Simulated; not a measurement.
Problem. All-electron atom: Fr50+ in [Ar] 3d10 4s2 4p5 4d1 4f1 (not the ground configuration). Calculated with a radial shooting solver on a logarithmic mesh with Libxc functionals: scalar-relativistic Kohn-Sham, SCAN, spin-polarised, spherical densities, finite nucleus; open shells are filled with parallel spins first (spin-orbit coupling, left out, can overturn this in heavy ions); meta-GGA in the generalised Kohn-Sham scheme; Fermi nuclear charge, rms radius 5.6951 fm. Some entries of the table are withheld. Estimate them.

orbital,occ.,eigenvalue (hartree),<r^2> (bohr^2)
1s up,1,-3823.681,0.0003057
1s down,1,-3823.631,0.0003057
2s up,1,-779.0273,0.004587
2s down,1,-778.9414,0.004586
2p up,3,-673.5070,0.003993
2p down,3,-673.4087,0.003993
3s up,1,-261.1553,0.02868
3s down,1,-260.9910,0.02865
3p up,3,-231.0538,0.02993
3p down,3,-230.8671,0.02989
3d up,5,-203.4719,0.02459
3d down,5,-203.2786,0.02455
4s up,1,-122.1445,0.1141
4s down,1,-121.5507,0.1143
4p up,3,(1),0.1240
4p down,2,(2),0.1242
4d up,1,-99.95859,0.1230
4f up,1,-89.96937,0.1022

Solution. 
(1) 4p up eigenvalue (hartree): -110.9882
(2) 4p down eigenvalue (hartree): -110.4081

The calculation behind this took 0.19 s (wall time) on one thread (processor not recorded).
